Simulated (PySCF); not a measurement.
# Magnetic susceptibility: `C#C[C@H](c1cc1=O)C(F)F`, C7H4F2O

Geometry:
```
atom   x (Å)   y (Å)   z (Å)
  C1  -0.592   2.424  -1.111
  C2  -0.508   1.490  -0.371
  C3  -0.401   0.320   0.490
  C4   0.924  -0.320   0.313
  C5   1.561  -1.465  -0.016
  C6   2.359  -0.323   0.300
  O7   3.401   0.230   0.452
  C8  -1.543  -0.666   0.181
  F9  -1.390  -1.223  -1.040
 F10  -1.533  -1.687   1.071
 H11  -0.667   3.259  -1.742
 H12  -0.505   0.634   1.538
 H13   1.429  -2.485  -0.304
 H14  -2.535  -0.190   0.217
```

Theory: GIAO PBE/pcSseg-1 magnetisability, rotational g tensor and spin-rotation constants, non-relativistic, gas phase (PySCF 2.14.0). Geometry: GFN2-xTB.

**Question.** How diamagnetic is it, and how anisotropic?

**Answer.** Isotropic -1115 × 10⁻³⁰ J/T², or -67.2 × 10⁻⁶ cm³/mol; principal values -1359, -1000, -987 × 10⁻³⁰ J/T², anisotropy 365 × 10⁻³⁰ J/T² (root of half the summed squared differences of the principal values). The susceptibility is in cgs units.

**Question.** Split it along the inertial axes a, b, c into diamagnetic and paramagnetic parts about the centre of mass, with the quadrupole moment.

**Answer.** 
| axis | χ (10⁻⁶ cm³/mol) | diamagnetic (10⁻⁶ cm³/mol) | paramagnetic (10⁻⁶ cm³/mol) | summed x² of all electrons (Å²) | quadrupole Θ (D Å) |
| --- | --- | --- | --- | --- | --- |
| a | -60.0 | -749.2 | 689.2 | 228.4 | -18.42 |
| b | -69.2 | -1132.3 | 1063.0 | 138.1 | +13.44 |
| c | -72.3 | -1554.7 | 1482.4 | 38.5 | +4.98 |

Anisotropies 2χaa − χbb − χcc = +21.6 and 2χbb − χaa − χcc = -6.3 × 10⁻⁶ cm³/mol. Θ is traceless in Buckingham's convention.

**Question.** And the rotational g tensor?

**Answer.** 
```
axis  rotational constant (GHz)        g  nuclear part  electronic part
   a                     1.7470  -0.0251        0.5405          -0.5656
   b                     1.0584  -0.0199        0.5087          -0.5286
   c                     0.7610  -0.0115        0.5185          -0.5300
```
Asymmetric top; isotopes 12C, 19F, 1H, 16O; no vibrational averaging.

Run time: the PySCF run behind this (14 atoms in its input) needed 46 s on one thread of Arm Neoverse V1, with a peak memory of 0.74 GiB. The host was shared, so the time is rough.
